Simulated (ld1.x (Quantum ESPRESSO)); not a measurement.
Logarithmic derivatives: potassium, RRKJ

K, norm-conserving RRKJ (Kleinman–Bylander form), made with ld1.x (Quantum ESPRESSO) 7.5 (LDA (PZ), fully relativistic). Core [Ne], reference 3s2 3p6 4s1 4p0. Waves: 3p (bound): rc 1.50 bohr; 3d channel at 0.45 Ry: rc 1.30 bohr; 3s (bound): rc 1.70 bohr. Local part: the s channel. Core correction: a·sin(br)/r model core inside 0.85 bohr. rho0 = 0.01.

Open shells are filled in proportion to 2j + 1 (rel_dist='average').

Occupied shells without a wave of their own: 4s. They enter only through the test configuration that unscreens the potential, and ld1.x also counts them in the model core charge.

The phase is arctan(r·u′/u) with u = r·R(r), unwrapped; energies in Ry, scanned from -5 to 5 Ry. A pole is an energy at which the radial function vanishes at the test radius. The pseudo phase is shifted by a multiple of π to meet the all-electron one at the reference energy, and phase errors are pseudo minus all-electron; the curves can meet again beyond the range given. Levels narrower than the energy grid can be missing from the lists of poles.

Problem. For each channel, where are the poles, and over which energies does the pseudopotential scatter like the atom?

Solution.

| channel | radius (bohr) | reference energy (Ry) | poles, all-electron | poles, pseudo | unbroken range about the reference energy with phases within 0.05 rad | phase error 1 Ry above the reference energy (rad) |
| --- | --- | --- | --- | --- | --- | --- |
| s | 1.84 | -2.59 | -1.43 | -1.47 | below 0.9 | -0.006 |
| p1/2 | 1.84 | -1.40 | 0.06 | 0.02 | below 2.7 | -0.004 |
| p3/2 | 1.84 | -1.38 | 0.10 | 0.06 | below 2.7 | -0.004 |
| d3/2 | 1.84 | 0.45 | 2.18 | 2.13 | below 4.3 | -0.006 |
| d5/2 | 1.84 | 0.45 | 2.19 | 2.13 | below 4.3 | -0.006 |

ld1.x takes every shell without a wave as core, so the model core holds the 4s electrons as well and exchange and correlation see them twice. This cancels in the reference configuration, but the file is broken for other ones, and its errors say nothing about a proper core correction.

Phases in the d5/2 channel:

```tsv
E (Ry)	all-electron	pseudo
-5.00	1.327	1.325
-4.74	1.320	1.319
-4.48	1.312	1.311
-4.22	1.304	1.303
-3.96	1.295	1.294
-3.70	1.285	1.283
-3.44	1.274	1.272
-3.18	1.262	1.259
-2.92	1.247	1.245
-2.66	1.231	1.228
-2.40	1.211	1.209
-2.14	1.188	1.186
-1.88	1.161	1.158
-1.62	1.127	1.123
-1.36	1.083	1.079
-1.10	1.026	1.022
-0.84	0.947	0.942
-0.58	0.831	0.827
-0.32	0.652	0.647
-0.06	0.361	0.357
0.20	-0.084	-0.085
0.46	-0.578	-0.578
0.72	-0.944	-0.946
0.98	-1.173	-1.175
1.24	-1.317	-1.321
1.50	-1.415	-1.421
1.76	-1.486	-1.493
2.02	-1.541	-1.550
2.28	-1.586	-1.597
2.54	-1.625	-1.637
2.80	-1.659	-1.674
3.06	-1.691	-1.710
3.32	-1.723	-1.744
3.58	-1.754	-1.781
3.84	-1.787	-1.819
4.10	-1.823	-1.863
4.36	-1.863	-1.913
4.62	-1.909	-1.974
4.88	-1.964	-2.050
```

Cost: the run behind this took 3.8 s of wall time on one thread (processor not recorded).
